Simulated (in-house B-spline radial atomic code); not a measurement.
Successive ionisation energies of lawrencium; each step leads to the configuration of the next row (after the last: [He] 2s2 2p6). Dirac energy differences include first-order Breit, QED and recoil terms. NIST's values go from ground level to ground level; the uncertainty of those that are theory runs from under 0.1 % in few-electron ions to several per cent in heavy many-electron ones. Computed with an all-electron radial atomic-structure program (B-spline basis): Dirac-Hartree-Fock, average of the configuration, finite nuclei.

```tsv
ion	configuration	ionisation energy (eV)	tabulated value (eV)	computed minus tabulated (eV)	highest orbital	largest mean radius (bohr)
Lr88+	[Ne] 3s2 3p3	13911.7	13300	612	3p3/2	0.12498
Lr89+	[Ne] 3s2 3p2	14108.9	15300	-1191	3p3/2	0.12451
Lr90+	[Ne] 3s2 3p1	14307.2	15600	-1293	3p3/2	0.12405
Lr91+	[Ne] 3s2	16035.1	16000	35	3s1/2	0.11537
Lr92+	[Ne] 3s1	16247.9	16200	48	3s1/2	0.11501
```

Where a p, d or f electron is removed, the computed value is a mean over both j, so it misses the tabulated one by a part of the spin-orbit splitting; averaging over terms and missing correlation add to the gap, relatively most at low charge.

Run times: 6 timed runs behind this needed 0.21 to 0.71 s of wall time each (median 0.36 s), on one thread (processor not recorded).
